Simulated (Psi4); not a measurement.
Vertical ionisation from total energies

System: C$_{3}$H$_{13}$NSi$_{3}$ (SMILES C[Si@@H]1CC[SiH2]N1[SiH3]), singlet, at the geometry of the source list. Level: B3LYP/STO-3G (Psi4). Sums are taken with unrounded values, so a last digit can differ.

Total energies at one geometry, open shells unrestricted:

```csv
state,E (Eh)
"charge +0, multiplicity 1",-1033.27483
"charge +1, multiplicity 2",-1033.04059
"charge +0, multiplicity 3",-1032.95883
```

Problem. Work out the vertical ionisation energy, the singlet-triplet gap.

Solution. IP = E(+1) - E(0) = 0.23424 Eh × 27.2114 eV/Eh = 6.37 eV. The triplet lies 0.31600 Eh = 8.60 eV above the singlet. All are values of this method in this basis, for the states on which the SCF converged; none is measured.
